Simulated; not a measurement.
`[SiH3]C1=NC1` + `BCO` → `BCO[SiH3]` + `C1=NC1` at 500 K and 1 bar (ligand exchange at the Si–C bond).

Computed with an electronic-structure code on PBE0-D4/def2-TZVP structures; ΔE is electronic, products minus reactants. CCSD(T)/CBS is the MP2 limit (def2-TZVPP, def2-QZVPP) plus CCSD(T) − MP2 in def2-TZVPP, frozen cores. One conformer a species, not always the lowest. Close contacts that the SMILES don't draw, and that count in the energies: O···B 1.68 Å in `BCO`.

| species | CCSD(T)/CBS energy (Eh) | H − E (kJ/mol) | S (J/(mol·K)) |
| --- | --- | --- | --- |
| `[SiH3]C1=NC1` | -422.80550 | 197.0 | 356.6 |
| `BCO` | -140.98918 | 195.9 | 297.5 |
| `BCO[SiH3]` | -431.30140 | 246.1 | 393.6 |
| `C1=NC1` | -132.51911 | 141.1 | 274.3 |

H − E and S are ideal-gas, rigid-rotor, harmonic terms from PBE0-D4/def2-TZVP, for one conformer and one mirror image of each species. 1 Eh = 2625.50 kJ/mol, R = 8.31446 J/(mol·K).

Problem. By hand: ΔE, ΔH, ΔS and ΔG.

Solution. ΔE = (-431.30140) + (-132.51911) − (-422.80550) − (-140.98918) = -0.02583 Eh = -67.8 kJ/mol. Δ(H − E) = 246.1 + 141.1 − 197.0 − 195.9 = -5.7, so ΔH = -73.5 kJ/mol. ΔS = 393.6 + 274.3 − 356.6 − 297.5 = 13.8 J/(mol·K). ΔG = -73.5 − 500 × (13.8)/1000 = -80.4 kJ/mol.

Problem. By hand: the equilibrium constant, and the temperature at which ΔG would vanish if ΔH and ΔS stayed fixed.

Solution. log₁₀ K = −ΔG/(RT ln 10) = 8.4. ΔH and −TΔS have one sign here, so there is no such temperature.

The number of gas molecules stays the same, so ΔS is small and ΔH decides. A doubt of 5 kJ/mol in ΔE shifts log₁₀ K by 0.5 here. Other conformers and mirror images would add mixing entropy, several J/(mol·K) or more a flexible species. Modes under 60 cm⁻¹, often nearly free rotors, make the harmonic entropy too high. These are equilibria of isolated gas molecules and say nothing of rates. Largest T1 diagnostic: 0.012 (customary marks: 0.02 for closed shells, 0.045 for open ones).

Wall times of runs on species here (6 to 11 atoms): PBE0-D4/def2-TZVPP single point (4 runs), 1.1 to 2.9 s each; MP2/def2-QZVPP single point (4 runs), 6 to 21 s each; PBE0-D4/def2-TZVP relaxation (4 runs), 7 to 40 s each; CCSD(T)/def2-TZVPP single point (4 runs), 8.5 s to 3.7 min each; PBE0-D4/def2-TZVP vibrational analysis (4 runs), 30 s to 2.1 min each. They ran on 2 threads of various Arm Neoverse and Intel Xeon processors. The hosts were shared, so the times are rough. The program was a development build.
